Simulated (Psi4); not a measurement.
Input for Psi4:
```
memory 2 GB

molecule mol {
-1 1
C    -0.190241    0.130603    1.423309
C    -0.004990    0.116648    0.059086
H    -0.287449    1.056326    1.975773
H    -0.207554   -0.779681    2.011697
C     0.086767    1.204930   -0.780612
H     0.177322    1.091179   -1.855013
H    -0.032235    2.217556   -0.417331
C     0.103564   -1.248710   -0.600348
H     0.366004   -2.021010    0.126191
H    -0.848143   -1.536620   -1.061734
H     0.861453   -1.248571   -1.388200
}

set {
  basis def2-svp
  reference rhf
  freeze_core true
}

energy('dlpno-mp2')
print_variables()
```

Q: Give the MP2 correlation energy at the level DLPNO-MP2/def2-SVP run with Psi4.

A: -0.5661 Eh

Q: What number of basis functions does DLPNO-MP2/def2-SVP give?

A: 91

Q: Estimate the total energy that DLPNO-MP2/def2-SVP returns for this input.

A: -155.8990 Eh

Q: Give the nuclear repulsion energy at the level DLPNO-MP2/def2-SVP.

A: 112.8504 Eh

A gas-phase anion may not be bound at this level; its values then depend on the basis.
